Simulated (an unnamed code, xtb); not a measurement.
**Ranking isomers of CH6BNS**

11 gas-phase structures of CH6BNS, found in a search over its isomers (lower ones may exist). Each was relaxed with GFN2-xTB; where two conformers were screened, the lower at r2SCAN-D4/def2-SVP is listed:

A. `BNSC`, a singlet
B. `BN(C)S`, a singlet
C. `BSCN`, a singlet
D. `CSBN`, a singlet
E. `NBCS`, a singlet
F. `CNBS`, a singlet
G. `C[N@@H+]1[BH2-]S1`, a singlet
H. `BNCS`, a singlet
I. `CBNS`, a singlet
J. `[BH2-]1[NH2+]CS1`, a singlet
K. `CB(N)S`, a singlet

Problem. Estimate their order in r2SCAN-D4/def2-SVP energy at these geometries, lowest first.

Solution. Calculated order at r2SCAN-D4/def2-SVP: K (0.0), D (63.6), F (72.4), E (129.9), I (190.2), H (198.9), C (234.1), A (237.5), J (244.3), B (260.3), G (262.4) kJ/mol. Less than 1 kcal/mol parts C and A; B and G, so the order within those pairs means little.

Energies above the lowest of each column, in kJ/mol; the last columns are at B3LYP-D3(BJ)/def2-SVP geometries and were run for some of them only (a dash: not run or not comparable):

| structure | GFN2-xTB | HF/STO-3G | r2SCAN-D4/def2-SVP | B3LYP-D3(BJ)/def2-SVP | CCSD(T)/def2-SVP + ΔMP2/def2-TZVPP |
| --- | --- | --- | --- | --- | --- |
| K | 16.5 | 0.0 | 0.0 | 0.0 | 0.0 |
| D | 25.1 | 27.8 | 63.6 | 58.6 | 56.2 |
| F | 0.0 | 39.5 | 72.4 | 64.4 | – |
| E | 95.4 | 119.0 | 129.9 | – | – |
| I | 112.7 | 130.2 | 190.2 | – | – |
| H | 74.7 | 158.7 | 198.9 | – | – |
| C | 118.6 | 219.8 | 234.1 | – | – |
| A | 105.6 | 145.9 | 237.5 | – | – |
| J | 124.8 | 171.6 | 244.3 | – | – |
| B | 95.6 | 177.5 | 260.3 | – | – |
| G | 109.7 | 190.8 | 262.4 | – | – |

CCSD(T)/def2-SVP + ΔMP2/def2-TZVPP puts K lowest of those it was run on; GFN2-xTB picks F. Flexible structures stand in one conformer each, not always the lowest. Frequencies (B3LYP-D3(BJ)/def2-SVP) were run for D, K alone. ΔMP2 is the change of the MP2 energy from the smaller to the larger basis.

Over these structures GFN2-xTB departs from r2SCAN-D4/def2-SVP by 46.4 kJ/mol on average once a common shift is removed. The r2SCAN-D4/def2-SVP energy: about 2.5 s on a shared host. (unnamed code, xtb 6.7.1.)

Hardware for the timed runs behind this: 2 threads of Intel Xeon at 2.5 GHz (Skylake/Cascade Lake). The machines were shared with other jobs. The unnamed code was a development build.
